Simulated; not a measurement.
Effect of the nuclear size on the einsteinium ion Es+, [Rn] 5f11 7s1. All-electron calculation, Dirac Kohn-Sham, BLYP, spin-unpolarised, spherical densities, finite nucleus; open shells are shared between the two j in proportion to 2j + 1; Fermi nuclear charge, rms radius 5.85 fm. Program: a radial shooting solver on a logarithmic mesh with Libxc functionals. The rms radius is varied about that value; shifts are against it.

rms radius (fm)  total energy shift (eV)  density at nucleus (e/bohr^3)  1s1/2 shift (meV)  2s1/2 shift (meV)  5p1/2 shift (meV)  6s1/2 shift (meV)  6p1/2 shift (meV)  7s1/2 shift (meV)  7p1/2 (empty) shift (meV)
4.9144                              -215                      1.261e+07             -81400             -14800              -23.2              -51.6              -2.23              -4.44                      0.517
5.6516                             -46.8                      1.147e+07             -17700              -3220              -5.06              -11.2             -0.486             -0.964                      0.112
5.8505                                 0                      1.121e+07              0.000              0.000              0.000              0.000              0.000              0.000                      0.000
6.1781                              78.3                       1.08e+07              29600               5390               8.48               18.7              0.817               1.61                     -0.187
6.6462                               192                      1.028e+07              72700              13200               20.9               46.0               2.02               3.96                     -0.459

Slopes of the eigenvalues against <r^2> in GHz/fm^2, as finite differences over the two radii next to the reference (eigenvalue slopes, not the field-shift constants of lines): 1s1/2 1830000, 2s1/2 334000, 5p1/2 525, 6s1/2 1160, 6p1/2 50.6, 7s1/2 99.9, 7p1/2 (empty) -11.6.

Cost: 5 timed runs behind this took 0.2 to 0.22 s of wall time each (median 0.21 s), on one thread (processor not recorded).
